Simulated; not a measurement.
All-electron atom: Hs+ in [Rn] 5f14 6d5 7s2.

Method: non-relativistic Kohn-Sham, TPSS, spin-polarised, spherical densities, point nucleus; open shells are filled with parallel spins first (spin-orbit coupling, left out, can overturn this in heavy ions); meta-GGA in the generalised Kohn-Sham scheme; relativity is left out, which matters for an element this heavy; computed with a radial shooting solver on a logarithmic mesh with Libxc functionals.

Energy parts (eV):
| part | energy |
|---|---|
| total | -1022002.39 |
| kinetic | 1021829.78 |
| electron-nucleus | -2422693.21 |
| Hartree | 394243.33 |
| exchange-correlation | -15382.29 |

Orbitals (lengths in bohr, moments of r in powers of bohr; <r^-3> diverges for s and p1/2):
[
 {"orbital": "1s up", "occ.": "1", "eigenvalue (eV)": "-140223.2", "<r>": "0.01398", "<r^4>": "1.715e-07", "<r^-3>": "-", "<1/r>": "107.5"},
 {"orbital": "1s down", "occ.": "1", "eigenvalue (eV)": "-140223.2", "<r>": "0.01398", "<r^4>": "1.715e-07", "<r^-3>": "-", "<1/r>": "107.5"},
 {"orbital": "2s up", "occ.": "1", "eigenvalue (eV)": "-25132.02", "<r>": "0.05818", "<r^4>": "0.00002615", "<r^-3>": "-", "<1/r>": "25.65"},
 {"orbital": "2s down", "occ.": "1", "eigenvalue (eV)": "-25131.83", "<r>": "0.05818", "<r^4>": "0.00002615", "<r^-3>": "-", "<1/r>": "25.65"},
 {"orbital": "2p up", "occ.": "3", "eigenvalue (eV)": "-24440.23", "<r>": "0.04898", "<r^4>": "0.00001607", "<r^-3>": "46400", "<1/r>": "25.70"},
 {"orbital": "2p down", "occ.": "3", "eigenvalue (eV)": "-24440.09", "<r>": "0.04898", "<r^4>": "0.00001607", "<r^-3>": "46400", "<1/r>": "25.70"},
 {"orbital": "3s up", "occ.": "1", "eigenvalue (eV)": "-6689.538", "<r>": "0.1431", "<r^4>": "0.0008002", "<r^-3>": "-", "<1/r>": "10.25"},
 {"orbital": "3s down", "occ.": "1", "eigenvalue (eV)": "-6689.486", "<r>": "0.1431", "<r^4>": "0.0008002", "<r^-3>": "-", "<1/r>": "10.25"},
 {"orbital": "3p up", "occ.": "3", "eigenvalue (eV)": "-6339.821", "<r>": "0.1352", "<r^4>": "0.0006834", "<r^-3>": "10870", "<1/r>": "10.22"},
 {"orbital": "3p down", "occ.": "3", "eigenvalue (eV)": "-6339.770", "<r>": "0.1352", "<r^4>": "0.0006833", "<r^-3>": "10870", "<1/r>": "10.22"},
 {"orbital": "3d up", "occ.": "5", "eigenvalue (eV)": "-5688.451", "<r>": "0.1164", "<r^4>": "0.0004218", "<r^-3>": "2013", "<1/r>": "10.19"},
 {"orbital": "3d down", "occ.": "5", "eigenvalue (eV)": "-5688.337", "<r>": "0.1164", "<r^4>": "0.0004218", "<r^-3>": "2013", "<1/r>": "10.19"},
 {"orbital": "4s up", "occ.": "1", "eigenvalue (eV)": "-1850.290", "<r>": "0.2968", "<r^4>": "0.01374", "<r^-3>": "-", "<1/r>": "4.796"},
 {"orbital": "4s down", "occ.": "1", "eigenvalue (eV)": "-1850.218", "<r>": "0.2968", "<r^4>": "0.01374", "<r^-3>": "-", "<1/r>": "4.796"},
 {"orbital": "4p up", "occ.": "3", "eigenvalue (eV)": "-1679.600", "<r>": "0.2940", "<r^4>": "0.01368", "<r^-3>": "3035", "<1/r>": "4.727"},
 {"orbital": "4p down", "occ.": "3", "eigenvalue (eV)": "-1679.508", "<r>": "0.2940", "<r^4>": "0.01368", "<r^-3>": "3035", "<1/r>": "4.727"},
 {"orbital": "4d up", "occ.": "5", "eigenvalue (eV)": "-1359.801", "<r>": "0.2856", "<r^4>": "0.01310", "<r^-3>": "527.2", "<1/r>": "4.598"},
 {"orbital": "4d down", "occ.": "5", "eigenvalue (eV)": "-1359.666", "<r>": "0.2856", "<r^4>": "0.01310", "<r^-3>": "527.2", "<1/r>": "4.598"},
 {"orbital": "4f up", "occ.": "7", "eigenvalue (eV)": "-910.4510", "<r>": "0.2646", "<r^4>": "0.01088", "<r^-3>": "147.6", "<1/r>": "4.413"},
 {"orbital": "4f down", "occ.": "7", "eigenvalue (eV)": "-910.3121", "<r>": "0.2646", "<r^4>": "0.01087", "<r^-3>": "147.6", "<1/r>": "4.413"},
 {"orbital": "5s up", "occ.": "1", "eigenvalue (eV)": "-440.8914", "<r>": "0.5868", "<r^4>": "0.2042", "<r^-3>": "-", "<1/r>": "2.335"},
 {"orbital": "5s down", "occ.": "1", "eigenvalue (eV)": "-440.6603", "<r>": "0.5870", "<r^4>": "0.2044", "<r^-3>": "-", "<1/r>": "2.334"},
 {"orbital": "5p up", "occ.": "3", "eigenvalue (eV)": "-367.7926", "<r>": "0.6027", "<r^4>": "0.2328", "<r^-3>": "822.4", "<1/r>": "2.251"},
 {"orbital": "5p down", "occ.": "3", "eigenvalue (eV)": "-367.5734", "<r>": "0.6028", "<r^4>": "0.2328", "<r^-3>": "821.5", "<1/r>": "2.250"},
 {"orbital": "5d up", "occ.": "5", "eigenvalue (eV)": "-235.9651", "<r>": "0.6421", "<r^4>": "0.3198", "<r^-3>": "126.3", "<1/r>": "2.069"},
 {"orbital": "5d down", "occ.": "5", "eigenvalue (eV)": "-235.7298", "<r>": "0.6419", "<r^4>": "0.3186", "<r^-3>": "126.2", "<1/r>": "2.069"},
 {"orbital": "5f up", "occ.": "7", "eigenvalue (eV)": "-71.0152", "<r>": "0.7640", "<r^4>": "0.7978", "<r^-3>": "24.95", "<1/r>": "1.696"},
 {"orbital": "5f down", "occ.": "7", "eigenvalue (eV)": "-70.4829", "<r>": "0.7596", "<r^4>": "0.7685", "<r^-3>": "25.15", "<1/r>": "1.703"},
 {"orbital": "6s up", "occ.": "1", "eigenvalue (eV)": "-75.4306", "<r>": "1.273", "<r^4>": "4.620", "<r^-3>": "-", "<1/r>": "1.016"},
 {"orbital": "6s down", "occ.": "1", "eigenvalue (eV)": "-72.8735", "<r>": "1.262", "<r^4>": "4.463", "<r^-3>": "-", "<1/r>": "1.029"},
 {"orbital": "6p up", "occ.": "3", "eigenvalue (eV)": "-52.9753", "<r>": "1.393", "<r^4>": "6.888", "<r^-3>": "140.5", "<1/r>": "0.9217"},
 {"orbital": "6p down", "occ.": "3", "eigenvalue (eV)": "-50.0113", "<r>": "1.382", "<r^4>": "6.727", "<r^-3>": "146.0", "<1/r>": "0.9334"},
 {"orbital": "6d up", "occ.": "5", "eigenvalue (eV)": "-18.9767", "<r>": "1.836", "<r^4>": "24.58", "<r^-3>": "13.22", "<1/r>": "0.6934"},
 {"orbital": "6d down", "occ.": "0", "eigenvalue (eV)": "-15.7186", "<r>": "1.878", "<r^4>": "29.18", "<r^-3>": "13.08", "<1/r>": "0.6850"},
 {"orbital": "7s up", "occ.": "1", "eigenvalue (eV)": "-11.9621", "<r>": "3.183", "<r^4>": "189.5", "<r^-3>": "-", "<1/r>": "0.3917"},
 {"orbital": "7s down", "occ.": "1", "eigenvalue (eV)": "-10.6498", "<r>": "3.362", "<r^4>": "237.7", "<r^-3>": "-", "<1/r>": "0.3661"}
]

The highest occupied level is 7s down at -10.650 eV. The configuration is held as typed, so some empty levels lie below it. Virial ratio -V/T = 2.00017. For comparison, the ionisation energy in NIST's Atomic Spectra Database is 18.2 eV (semi-empirical). In exact Kohn-Sham theory the highest level is minus the ionisation energy, but local and semilocal functionals leave it too shallow, through self-interaction and a potential that decays too fast; potentials with the right tail come closer.

Timing: the calculation behind this took 0.38 s of wall time on one thread (processor not recorded).
